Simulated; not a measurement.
Stepwise reaction of `CC1=CC(C(F)(F)F)=[O+][Ti-]([OH])([OH])([OH])[O]1` with hydrogen chloride, as a gas-phase model of exchange steps in deposition or etching. ΔE in kJ/mol.

Computed with an electronic-structure code on PBE0-D4/def2-TZVP structures; ΔE is electronic, products minus reactants. CBS: MP2 limit from def2 TZ/QZ plus the TZ coupled-cluster correction, frozen cores. This one scheme is used for every species. Functionals use def2-TZVPP. B3LYP here is the variant with VWN-RPA as its local correlation; programs differ in this. For Ti outer-core shells are correlated without core-valence functions, which leaves a few kJ/mol of doubt a bond. Scalar relativity is left out up to krypton. One conformer a species, not always the lowest.

```
step                                                                                                             reaction  PBE-D4  B3LYP-D4  ωB97M-V  CCSD(T)/CBS
   1  `CC1=CC(C(F)(F)F)=[O+][Ti-]([OH])([OH])([OH])[O]1` + HCl → `CC1=CC(C(F)(F)F)=[O+][Ti-]([OH])([OH])([Cl])[O]1` + H₂O   -34.2     -32.0    -29.4        -33.6
   2  `CC1=CC(C(F)(F)F)=[O+][Ti-]([OH])([OH])([Cl])[O]1` + HCl → `CC1=CC(C(F)(F)F)=[O+][Ti-]([OH])([Cl])([Cl])[O]1` + H₂O   -18.3     -16.9    -13.1        -21.5
```

(1) Give the row of step 3, `CC1=CC(C(F)(F)F)=[O+][Ti-]([OH])([Cl])([Cl])[O]1` + HCl → `CC1=CC(C(F)(F)F)=[O+][Ti-]([Cl])([Cl])([Cl])[O]1` + H₂O. (An estimate is asked.)

(2) By hand: ΔE of the 3 steps together at CCSD(T)/CBS.

Answers

(1) The program gave:
| step | reaction | PBE-D4 | B3LYP-D4 | ωB97M-V | CCSD(T)/CBS |
| --- | --- | --- | --- | --- | --- |
| 3 | `CC1=CC(C(F)(F)F)=[O+][Ti-]([OH])([Cl])([Cl])[O]1` + HCl → `CC1=CC(C(F)(F)F)=[O+][Ti-]([Cl])([Cl])([Cl])[O]1` + H₂O | -21.4 | -18.1 | -12.3 | -20.2 |

(2) (-33.6) + (-21.5) + (-20.2) = -75.3 kJ/mol, or -25.1 kJ/mol a step.

In ΔE step 1 is the lowest and step 3 the highest. All are downhill at CCSD(T)/CBS. PBE-D4 differs from CCSD(T)/CBS by -1.2 to 3.2 kJ/mol a step. Isolated molecules leave out the surface, adducts and barriers. Largest T1 diagnostic: 0.022.

Wall-clock times of runs on species here (2 to 21 atoms): PBE0-D4/def2-TZVP vibrational analysis (2 runs), 0.8 to 1.5 s each on 2 threads; PBE-D4/def2-TZVPP single point (6 runs), 0.25 to 3 s each on 2 to 11 threads, plus one NVIDIA H100 GPU for 4 of the runs; wB97M-V/def2-TZVPP single point (6 runs), 0.55 to 4.8 s each on 2 to 11 threads, plus one NVIDIA H100 GPU for 4 of the runs; CCSD(T)/def2-TZVPP single point (6 runs), 0.25 s to 1.9 min each on 2 to 11 threads, plus one NVIDIA H100 GPU for 4 of the runs. The processor was AMD EPYC 7R13 (where recorded). Some hosts were shared, so the times are rough. The program was a development build.
